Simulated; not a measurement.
Results of a calculation; reference values are marked as such.
Valence configurations of the einsteinium ion Es2+ (all share [Rn]). Level of theory: non-relativistic Kohn-Sham, r2SCAN, spin-polarised, spherical densities, point nucleus; open shells are filled with parallel spins first (spin-orbit coupling, left out, can overturn this in heavy ions); meta-GGA in the generalised Kohn-Sham scheme; relativity is left out, which matters for an element this heavy (a radial shooting solver on a logarithmic mesh with Libxc functionals). Energies are relative to 5f11; eigenvalues in eV for spin up.

| valence | E (eV) | moment (Bohr magnetons) | e(5f) | e(6d) | e(7p) | e(7s) |
|---|---|---|---|---|---|---|
| 5f11 | 0.000 | 3 | -27.108 | - | - | - |
| 5f10 6d1 | 12.239 | 5 | -32.836 | -15.718 | - | - |
| 5f9 6d2 | 27.001 | 7 | -38.559 | -17.603 | - | - |
| 5f10 7s1 | 14.613 | 5 | -35.875 | - | - | -15.339 |
| 5f7 6d2 7s2 | 79.317 | 9 | -57.024 | -25.313 | - | -18.004 |
| 5f10.5 7p0.5 | 8.414 | 4 | -31.958 | - | -10.785 | - |
| 5f10 7p1 | 18.217 | 5 | -36.794 | - | -12.079 | - |
| 5f10.5 7s0.5 | 6.769 | 4 | -31.487 | - | - | -13.933 |
| 5f8.5 7s2 7p0.5 | 50.636 | 6 | -50.012 | - | -13.818 | -18.116 |
| 5f9.5 6d1 7s0.5 | 20.809 | 6 | -37.273 | -17.716 | - | -14.748 |

NIST lists [Rn] 5f11 as the ground configuration; this level of theory agrees among the configurations tried. The energies are those of spherical high-spin densities, not of single terms. Relativity is left out, which favours d and f over s occupation in heavy atoms.

Run times: 10 timed runs behind this needed 0.15 to 0.17 s of wall time each (median 0.15 s), on one thread (processor not recorded).
